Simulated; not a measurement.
`C[SiH](N)S` and `B[SiH](C)S` differ in one atom or group.

PBE0-D4/def2-TZVP geometries, multiplicity 1. Each molecule was computed in one conformer, which needn't be the lowest.

```tsv
property	`C[SiH](N)S`
HOMO–LUMO gap (B3LYP/def2-TZVPP) / eV	7.16
HOMO–LUMO gap (ωB97M-V/def2-TZVPP) / eV	11.50
LUMO energy (B3LYP/def2-TZVPP) / eV	0.28
HOMO–LUMO gap (PBE/def2-TZVPP) / eV	5.53
HOMO–LUMO gap (PBE0/def2-TZVPP) / eV	7.69
HOMO energy (ωB97M-V/def2-TZVPP) / eV	-9.33
```

What does the change do to each property? (An estimate is asked.)

Computed: 
| property | `B[SiH](C)S` | shift |
| --- | --- | --- |
| HOMO–LUMO gap (B3LYP/def2-TZVPP) / eV | 4.29 | -2.87 |
| HOMO–LUMO gap (ωB97M-V/def2-TZVPP) / eV | 8.88 | -2.62 |
| LUMO energy (B3LYP/def2-TZVPP) / eV | -2.69 | -2.97 |
| HOMO–LUMO gap (PBE/def2-TZVPP) / eV | 2.52 | -3.01 |
| HOMO–LUMO gap (PBE0/def2-TZVPP) / eV | 4.74 | -2.95 |
| HOMO energy (ωB97M-V/def2-TZVPP) / eV | -9.43 | -0.10 |

With PBE0 the HOMO falls by 0.12 eV and the LUMO falls by 3.06 eV, so the gap narrows by about 2.94 eV. PBE moves the HOMO by -0.16 eV and ωB97M-V by -0.10 eV.

B3LYP here is the variant with VWN-RPA as its local correlation; programs differ in this.

Positive LUMOs are unbound, so they and the gaps depend on the basis.

Wall times of runs on species here (11 atoms): PBE0-D4/def2-TZVPP single point (2 runs), 2.1 to 8.5 s each on 2 to 4 threads; PBE0-D4/def2-TZVP vibrational analysis, 5.8 min on 2 threads. They ran on Arm Neoverse N1 or Arm Neoverse V2. The hosts were shared, and the program was a development build.
